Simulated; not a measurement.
Reactions of `[CH3][SnH2][Zn][F]`.

Computed with an electronic-structure code on PBE0-D4/def2-TZVP structures; ΔE is electronic, products minus reactants. CCSD(T)/CBS is the MP2 limit (def2-TZVPP, def2-QZVPP) plus CCSD(T) − MP2 in def2-TZVPP, frozen cores. This one scheme is used for every species, atoms too. For atomizations the MP2-based limit and the directly extrapolated one differ by several kJ/mol either way, and by 10 to 25 for some Ge, Se and Sn compounds, so smaller differences from it don't rank the levels. DFT in def2-TZVPP. B3LYP here is the variant with VWN-RPA as its local correlation; programs differ in this. Open shells (•) are unrestricted, without spin–orbit coupling. Spin–orbit coupling would lower the free atoms: a little for C, F; strongly for Sn. def2 core potentials past Kr. Bonds to I, Sn, Zn are less sure, by a few kJ/mol each and by 10 to 20 or more in all where they break to atoms, as the def2 sets lack core-valence functions. Scalar relativity is left out up to krypton. One conformer a species, not always the lowest.

| reaction | B3LYP-D4 (eV) | PBE0-D4 (eV) | ωB97X-V (eV) | CCSD/CBS(def2) (eV) |
| --- | --- | --- | --- | --- |
| `[CH3][SnH2][Zn][F]` + silanol → `[F][Zn][O][SiH3]` + `[CH3][SnH3]` | 0.40 | 0.45 | 0.28 | 0.32 |
| `[CH3][SnH2][Zn][F]` + `OB(O)O` → `OB(O)[O][Zn][F]` + `[CH3][SnH3]` | 0.64 | 0.68 | 0.50 | 0.57 |
| `[CH3][SnH2][Zn][F]` + CH₃SH → `C[S][Zn][F]` + `[CH3][SnH3]` | 0.06 | 0.04 | -0.01 | 0.04 |
| `[CH3][SnH2][Zn][F]` + ethanol → `CC[O][SnH2][CH3]` + `[F][ZnH]` | 0.50 | 0.60 | 0.43 | 0.53 |
| `[CH3][SnH2][Zn][F]` + HCl → `[CH3][SnH2][Cl]` + `[F][ZnH]` | -0.31 | -0.27 | -0.38 | -0.27 |
| `[CH3][SnH2][Zn][F]` → C• + F• + 5 H• + Sn• + Zn (atom) | 26.52 | 26.59 | 27.04 | 26.69 |
| `[CH3][SnH2][Zn][F]` + HI → `[CH3][SnH2][I]` + `[F][ZnH]` | -0.50 | -0.51 | -0.55 | -0.52 |
| `[CH3][SnH2][Zn][F]` + `C=N` → `C=[N][SnH2][CH3]` + `[F][ZnH]` | 0.78 | 0.84 | 0.73 | 0.84 |
| `[CH3][SnH2][Zn][F]` + CH₃SH → `C[S][SnH2][CH3]` + `[F][ZnH]` | 0.12 | 0.13 | 0.08 | 0.15 |
| `[CH3][SnH2][Zn][F]` + HCl → `[F][Zn][Cl]` + `[CH3][SnH3]` | -0.34 | -0.36 | -0.48 | -0.45 |

Task: Give the CCSD(T)/CBS values in the same order. (An estimate is asked.)

Result: The calculation gave: 0.33, 0.56, 0.03, 0.50, -0.26, 27.05, -0.52, 0.81, 0.12, -0.43 eV.

Largest T1 diagnostic: 0.018, for `[F][ZnH]`.

Wall times of runs on species here (2 to 15 atoms): PBE0-D4/def2-TZVPP single point (19 runs), 0.2 to 16 s each on 2 to 4 threads, plus one NVIDIA H100 GPU for one of the runs; wB97X-V/def2-TZVPP single point (19 runs), 0.6 to 22 s each on 2 to 4 threads, plus one NVIDIA H100 GPU for one of the runs; CCSD(T)/def2-TZVPP single point (13 runs), 0.25 s to 2.7 min each on 2 to 4 threads, plus one NVIDIA H100 GPU for 2 of the runs; PBE0-D4/def2-TZVP vibrational analysis (16 runs), 1.5 s to 2.6 min each on 2 to 4 threads. They ran on various AMD EPYC, Arm Neoverse and Intel Xeon processors (where recorded). Some hosts and some GPUs were shared, so the times are rough. The program was a development build.
